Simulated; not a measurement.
Method: scalar-relativistic Kohn-Sham, LDA (Slater exchange, Perdew-Wang correlation), spin-polarised, spherical densities, finite nucleus; open shells are filled with parallel spins first (spin-orbit coupling, left out, can overturn this in heavy ions); Fermi nuclear charge, rms radius of each element as measured or else 0.836 A^(1/3) + 0.57 fm; computed with a radial shooting solver on a logarithmic mesh with Libxc functionals. Response by self-consistent Sternheimer equations with the Hartree and adiabatic LDA kernel, the relativistic mass of each level held fixed and spin-orbit coupling left out. For heavy and open-shell atoms this level of theory can miss by tens of per cent. Rank Pb3+, Db+, Cr, Cl2+, Co2+, Si+, Zr, Mo2+ (NIST ground configurations) by static dipole polarisability, largest first.

Answer. Zr 111.4, Cr 66.55, Db+ 39.38, Si+ 18.82, Mo2+ 10.52, Pb3+ 8.271, Cl2+ 5.834, Co2+ 3.799 bohr^3.

Time and hardware: 8 timed runs behind this needed 0.49 to 2.7 s of wall time each (median 0.91 s), on one thread (processor not recorded).
